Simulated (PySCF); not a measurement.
Intended: C2H7BBrNO (SMILES CCOB(N)Br), singlet, at a GFN2-xTB geometry, CASSCF(8,7)/STO-3G (PySCF).

PySCF was given this input:
```python
from pyscf import gto, scf, mcscf
import numpy

mol = gto.Mole()
mol.atom = '''
    B     0.25341303    0.31463780    0.11973157
    Br   -0.89029404   -0.58245044    1.34048625
    O    -0.20571307    0.35490692   -1.13960200
    C     0.45119880    0.92825681   -2.24812009
    C     1.50584649   -0.00943547   -2.82443310
    H    -0.32766371    1.12195783   -2.99231297
    H     0.90668887    1.88543264   -1.96164951
    H     1.04540147   -0.95068790   -3.11422112
    H     1.96323359    0.44491514   -3.69903358
    H     2.27812624   -0.21671527   -2.08636222
    N     1.44468963    0.85847480    0.60919283
    H     2.10984397    1.36032940    0.04786801
    H     1.70820105    0.80583727    1.57782046
'''
mol.basis = 'sto-3g'
mol.verbose = 4
mol.build()

mf = scf.RHF(mol)
mf.kernel()
mc = mcscf.CASSCF(mf, 7, 9)
mc.fix_spin_(ss=0.0)
mc.kernel()
occ = numpy.linalg.eigvalsh(mc.fcisolver.make_rdm1(mc.ci, mc.ncas, mc.nelecas))[::-1]
ss = mc.fcisolver.spin_square(mc.ci, mc.ncas, mc.nelecas)[0]
print('natural occupations', occ.round(4), ' <S^2>', round(ss, 4))
```

What the program printed (banner, timings and long lists left out):

```
******** <class 'pyscf.scf.hf.RHF'> ********
method = RHF
initial guess = minao
damping factor = 0
level_shift factor = 0
DIIS = <class 'pyscf.scf.diis.CDIIS'>
diis_start_cycle = 1
diis_space = 8
diis_damp = 0
SCF conv_tol = 1e-09
SCF conv_tol_grad = None
SCF max_cycles = 50
direct_scf = True
direct_scf_tol = 1e-13
Set gradient conv threshold to 3.16228e-05
Initial guess from minao.
init E= -2773.03199438764
  HOMO = -0.371182248252644  LUMO = 0.12010556456241  gap/eV = 13.36862
cycle= 1 E= -2775.540181103  delta_E= -2.51  |g|= 0.534  |ddm|= 4.35
  HOMO = -0.23437809760338  LUMO = 0.341723586963676  gap/eV = 15.67653
cycle= 2 E= -2775.65194575016  delta_E= -0.112  |g|= 0.166  |ddm|= 0.992
  HOMO = -0.273792948980065  LUMO = 0.363833582802726  gap/eV = 17.35070
cycle= 3 E= -2775.66093099506  delta_E= -0.00899  |g|= 0.0399  |ddm|= 0.241
  HOMO = -0.294032035152438  LUMO = 0.361043408056762  gap/eV = 17.82551
cycle= 4 E= -2775.66175747648  delta_E= -0.000826  |g|= 0.00751  |ddm|= 0.0863
  HOMO = -0.294928704235841  LUMO = 0.359206199423428  gap/eV = 17.79992
cycle= 5 E= -2775.66178560756  delta_E= -2.81e-05  |g|= 0.00213  |ddm|= 0.0153
  HOMO = -0.294873565147923  LUMO = 0.359139777887756  gap/eV = 17.79661
cycle= 6 E= -2775.66178866318  delta_E= -3.06e-06  |g|= 0.000463  |ddm|= 0.00518
  HOMO = -0.295005778868878  LUMO = 0.359237388713391  gap/eV = 17.80286
cycle= 7 E= -2775.66178881458  delta_E= -1.51e-07  |g|= 7.75e-05  |ddm|= 0.00132
  HOMO = -0.295010075048528  LUMO = 0.359219527420549  gap/eV = 17.80249
cycle= 8 E= -2775.66178881834  delta_E= -3.76e-09  |g|= 1.75e-05  |ddm|= 0.000194
  HOMO = -0.295010343227541  LUMO = 0.359214732693715  gap/eV = 17.80237
cycle= 9 E= -2775.66178881857  delta_E= -2.3e-10  |g|= 5e-06  |ddm|= 4.64e-05
  HOMO = -0.295010330767116  LUMO = 0.359215918488597  gap/eV = 17.80240
Extra cycle  E= -2775.66178881858  delta_E= -1.36e-11  |g|= 2.2e-06  |ddm|= 1.1e-05
converged SCF energy = -2775.66178881858
Traceback (most recent call last):
  File "input.py", line 28, in <module>
  File "site-packages/pyscf/mcscf/mc1step.py", line 870, in kernel
  File "site-packages/pyscf/mcscf/casci.py", line 875, in check_sanity
  File "site-packages/pyscf/mcscf/casci.py", line 825, in ncore
AssertionError
```

**Question.** Find the mistake and give the fix.

**Answer.** The active electrons leave an odd number for the core. The run stops with an error: `AssertionError`. Mend: 8 active electrons.
```diff
 mf.kernel()
-mc = mcscf.CASSCF(mf, 7, 9)
+mc = mcscf.CASSCF(mf, 7, 8)
 mc.fix_spin_(ss=0.0)
```
The mended run converges to -2775.70978 Eh.
